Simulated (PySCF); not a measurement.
**Heavy-atom effects in cis-Pd(CN)2(CNMe)2 (SMILES C[N+]#[C-]->[Pd]([C]#N)([C]#N)<-[C-]#[N+]C)**

Cartesian coordinates in Å; atom numbers follow the order of the lines, from 1:
```xyz
17

Pd    0.852    0.873   -0.062
C     2.821    0.898   -0.154
N     3.980    0.814   -0.209
C     0.845    2.844   -0.108
N     0.748    4.003   -0.131
C    -1.123    1.033    0.022
N    -2.260    1.265    0.069
C    -3.609    1.658    0.126
H    -3.665    2.756    0.151
H    -4.080    1.250    1.032
H    -4.144    1.287   -0.759
C     1.048   -1.100   -0.021
N     1.304   -2.232    0.000
C     1.728   -3.574    0.022
H     2.825   -3.607   -0.046
H     1.295   -4.117   -0.830
H     1.407   -4.052    0.958
```

Method: GIAO shieldings at PBE0/pcSseg-1 (x2c-TZVPall-2c with s functions decontracted on Pd), no solvent, Gaussian nuclear model, structure from PBE0-D3(BJ)/def2-SVP; PySCF 2.14 with density-fitted X2C routines.

Equivalent atoms are averaged.

Isotropic shieldings, scalar-relativistic X2C:
```json
{"atoms": "Pd1", "σ (ppm)": "641"}
{"atoms": "N3/N5", "σ (ppm)": "-101.7"}
{"atoms": "N7/N13", "σ (ppm)": "79.7"}
{"atoms": "C2/C4", "σ (ppm)": "55.4"}
{"atoms": "C6/C12", "σ (ppm)": "27.7"}
{"atoms": "C8/C14", "σ (ppm)": "156.6"}
{"atoms": "H9/H10/H11/H15/H16/H17", "σ (ppm)": "27.88"}
```

Problem. What does spin–orbit coupling add to each value?

Solution. 
```tsv
atoms	place against the nearest atom past Zn	spin change	σ, full (ppm)
Pd1	itself	+669	1310
N3/N5	2 bonds away	+1.3	-100.4
N7/N13	2 bonds away	+0.8	80.6
C2/C4	bonded	+16.6	71.9
C6/C12	bonded	+9.5	37.2
C8/C14	3 bonds away	+0.5	157.1
H9/H10/H11/H15/H16/H17	4 bonds away	0.00	27.89
```

Spin change: spin–orbit X2C less spin-free X2C; at a heavy nucleus it also holds the spin-dependent field terms, which shield all compounds of the element alike (a few ppm at F already). Among H and C the largest spin change is at C2/C4 (bonded): shielded by 16.6 ppm, so its chemical shift falls against a spin-free estimate.

Problem. How much does spin–orbit coupling lower the total energy, and what happens to the HOMO–LUMO gap?

Solution. With screened-nuclear spin–orbit coupling the energy falls by 13.0 eV, nearly all of it in the cores of the heavy atoms; the gap goes from 6.14 to 6.10 eV.

Of two timed runs behind this (inputs of 17 atoms), the shorter took 2.5 min of wall time and the longer 9.8 min, on one thread of AMD EPYC 7R43. The hosts were shared with other jobs.
